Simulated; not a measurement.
Consider the substitution at a C–Si bond: `C[SiH2]N[SiH2]F` + `[OH][InH][Br]` → `C[O][InH][Br]` + `F[SiH2]N[SiH3]`.

Computed with an electronic-structure code on PBE0-D4/def2-TZVP structures; ΔE is electronic, products minus reactants. CBS: MP2 limit from def2 TZ/QZ plus the TZ coupled-cluster correction, frozen cores. This one scheme is used for every species. DFT in def2-TZVPP. B3LYP here is the variant with VWN-RPA as its local correlation; programs differ in this. def2 core potentials past Kr. For Br, In outer-core shells are correlated without core-valence functions, which leaves a few kJ/mol of doubt a bond. Scalar relativity is left out up to krypton. Each species was taken in one conformer, which may not be the lowest.

Q: Is it downhill or uphill in electronic energy at CCSD(T)/CBS, and by how much? (Estimate.)

A: Computed: Uphill: ΔE = +102.2 kJ/mol.

Q: What do these levels give: B3LYP-D4, ωB97M-V, SCS-MP2/def2-TZVPP, CCSD(T)/def2-TZVPP, HF/CBS(def2), MP2/CBS(def2)? (Estimate.)

A: Computed: B3LYP-D4 94.7, ωB97M-V 102.1, SCS-MP2/def2-TZVPP 98.3, CCSD(T)/def2-TZVPP 98.6, HF/CBS(def2) 88.9, MP2/CBS(def2) 109.1 kJ/mol.

Largest T1 diagnostic among the species: 0.014.

In def2-TZVPP, CCSD(T) changes the Hartree–Fock value by +9.7 kJ/mol (the triples alone add +0.2 kJ/mol) and MP2 changes it by +16.6 kJ/mol.

Wall-clock times of runs on species here (5 to 13 atoms): PBE0-D4/def2-TZVPP single point (4 runs), 1.6 to 4.1 s each on 2 to 4 threads; PBE0-D4/def2-TZVP vibrational analysis (3 runs), 46 to 75 s each on 2 to 4 threads, plus one NVIDIA H100 GPU for one of the runs. They ran on AMD EPYC 7R13 or Arm Neoverse V1 (where recorded). Some hosts and some GPUs were shared with other jobs. The program was a development build.
